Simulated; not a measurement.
System: I2 (charge 0, triplet). SMILES of the parent species: II
Geometry from a B3LYP-D3(BJ)/def2-TZVP optimisation:
```
I
I 1 3.0697
```
Charge 0, spin multiplicity 3.

Property: atomisation energy (electronic, to ground-state atoms), in kJ/mol. Correlated levels leave the core frozen; radicals and triplets are spin-unrestricted; no spin-orbit term is included. The frozen core is the preceding noble-gas configuration, with the filled d and f shells of earlier blocks. Past Kr the def2 sets carry scalar-relativistic core potentials. STO-3G rows are all-electron and non-relativistic. 

```json
[
 {"level": "RI-HF/def2-TZVPP", "program": "unnamed code", "atomisation energy (kJ/mol)": "-36.6"},
 {"level": "r2SCAN/def2-TZVPD", "program": "unnamed code", "atomisation energy (kJ/mol)": "82.9"},
 {"level": "PBE0-D3(BJ)/def2-TZVPD", "program": "unnamed code + dftd3", "atomisation energy (kJ/mol)": "70.4"},
 {"level": "r2SCANh/def2-TZVPD", "program": "unnamed code", "atomisation energy (kJ/mol)": "71.2"},
 {"level": "r2SCAN0-D4/def2-TZVPD", "program": "unnamed code + dftd4", "atomisation energy (kJ/mol)": "55.5"},
 {"level": "HSE06-D3(BJ)/def2-TZVPD", "program": "unnamed code + dftd3", "atomisation energy (kJ/mol)": "72.8"},
 {"level": "CAM-B3LYP/def2-TZVPD", "program": "unnamed code", "atomisation energy (kJ/mol)": "32.5"},
 {"level": "B2GP-PLYP-D3(BJ)/def2-TZVPD", "program": "unnamed code + dftd3", "atomisation energy (kJ/mol)": "36.1"},
 {"level": "B2GP-PLYP/def2-TZVPD", "program": "unnamed code", "atomisation energy (kJ/mol)": "25.2"},
 {"level": "B2PLYP-D4/def2-TZVPD", "program": "unnamed code + dftd4", "atomisation energy (kJ/mol)": "45.9"},
 {"level": "RI-MP2/def2-QZVPP", "program": "unnamed code", "atomisation energy (kJ/mol)": "16.5"},
 {"level": "CCSD(T)/STO-3G", "program": "unnamed code", "atomisation energy (kJ/mol)": "-0.5"},
 {"level": "CCSD(T)/def2-SVPD", "program": "unnamed code", "atomisation energy (kJ/mol)": "26.3"},
 {"level": "CCSD(T)/def2-TZVPPD", "program": "unnamed code", "atomisation energy (kJ/mol)": "32.2"}
]
```

In the largest basis the Hartree-Fock reference is not the lowest determinant (it is unstable), so HF and MP2 rows are strained.
